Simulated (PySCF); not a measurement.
# Mayer bond orders and bond lengths

Compound: C8H24BN4 (charge -1).
Atom-mapped SMILES: `[CH3:1][N:2]([CH3:3])[B-:4]([N:5]([CH3:6])[CH3:7])([N:8]([CH3:9])[CH3:10])[N:11]([CH3:12])[CH3:13]` (hydrogens: H14, H15, H16 on C1; H17, H18, H19 on C3; H20, H21, H22 on C6; H23, H24, H25 on C7; H26, H27, H28 on C9; H29, H30, H31 on C10; H32, H33, H34 on C12; H35, H36, H37 on C13)

Cartesian coordinates in Å at the PBE0-D3(BJ)/def2-SVP level; atoms count from 1:
```
atom  x, y, z in Å
C1     1.595    2.467    1.202
N2     1.553    1.198    0.551
C3     2.714    0.429    0.863
B4     0.186    0.449    0.437
N5     0.404   -0.752   -0.539
C6     1.094   -0.530   -1.768
C7    -0.674   -1.670   -0.722
N8    -0.869    1.495   -0.046
C9    -0.562    2.282   -1.196
C10   -2.254    1.154   -0.017
N11   -0.342   -0.145    1.782
C12   -0.742    0.763    2.808
C13    0.299   -1.292    2.338
H14    2.423    3.109    0.820
H15    1.756    2.399    2.308
H16    0.647    3.003    1.048
H17    2.625   -0.581    0.436
H18    2.886    0.305    1.962
H19    3.646    0.892    0.464
H20    1.612   -1.447   -2.132
H21    0.425   -0.212   -2.607
H22    1.847    0.262   -1.642
H23   -1.256   -1.763    0.206
H24   -1.389   -1.366   -1.527
H25   -0.317   -2.687   -1.009
H26   -0.873    1.804   -2.160
H27    0.522    2.456   -1.259
H28   -1.072    3.274   -1.178
H29   -2.454    0.454    0.807
H30   -2.906    2.048    0.120
H31   -2.615    0.664   -0.957
H32    0.095    1.067    3.487
H33   -1.523    0.329    3.476
H34   -1.147    1.683    2.364
H35    1.150   -1.042    3.021
H36   -0.400   -1.912    2.948
H37    0.706   -1.923    1.536
```

Bond orders from the PBE0/pcSseg-1 density (PySCF). One conformer (not necessarily the lowest) at the PBE0-D3(BJ)/def2-SVP geometry, without solvent, vibrations or thermal averaging. The pcSseg-1 basis has no diffuse functions, a weakness for an anion.

Task: Where do the orders between heavy atoms depart from those drawn in the SMILES?

Result: The largest departure is 0.311, at B4–N8 (drawn single, 0.689), B4–N11 (drawn single, 0.689), N2–B4 (drawn single, 0.691) and B4–N5 (drawn single, 0.691). Drawn single, order below 0.88: N2–B4 (0.691), B4–N5 (0.691), B4–N8 (0.689) and B4–N11 (0.689). The SMILES, with its formal charges, is one Lewis structure only.

Task: Give the Mayer order of every bond between heavy atoms, beside its length.

Result: 
| bond | drawn as | length (Å) | Mayer order |
| --- | --- | --- | --- |
| C1–N2 | single | 1.427 | 1.062 |
| N2–C3 | single | 1.427 | 1.060 |
| N2–B4 | single | 1.562 | 0.691 |
| B4–N5 | single | 1.563 | 0.691 |
| N5–C6 | single | 1.427 | 1.062 |
| N5–C7 | single | 1.427 | 1.060 |
| B4–N8 | single | 1.562 | 0.689 |
| N8–C9 | single | 1.427 | 1.060 |
| N8–C10 | single | 1.427 | 1.062 |
| B4–N11 | single | 1.563 | 0.689 |
| N11–C12 | single | 1.427 | 1.060 |
| N11–C13 | single | 1.427 | 1.062 |

Task: And the bonds to hydrogen?

Result: C–H: 0.94 to 0.96 (24 bonds).

Task: Sum the orders of all bonds at each heavy atom with more than one neighbour and set the sums beside the valence in the SMILES.

Result: C1 3.925 (drawn 4), N2 2.813 (drawn 3), C3 3.925 (drawn 4), B4 2.760 (drawn 4), N5 2.813 (drawn 3), C6 3.925 (drawn 4), C7 3.925 (drawn 4), N8 2.811 (drawn 3), C9 3.925 (drawn 4), C10 3.925 (drawn 4), N11 2.811 (drawn 3), C12 3.925 (drawn 4), C13 3.925 (drawn 4). Orders between atoms that aren't bonded are not in these sums.

Mayer orders depend on the basis set.

The PBE0/pcSseg-1 NMR shielding run behind this (37 atoms in its input) took 1.8 min on 2 threads of Intel Xeon at 2.8 GHz, with a peak memory of 2.7 GiB. The host was shared with other jobs, which can slow a run.
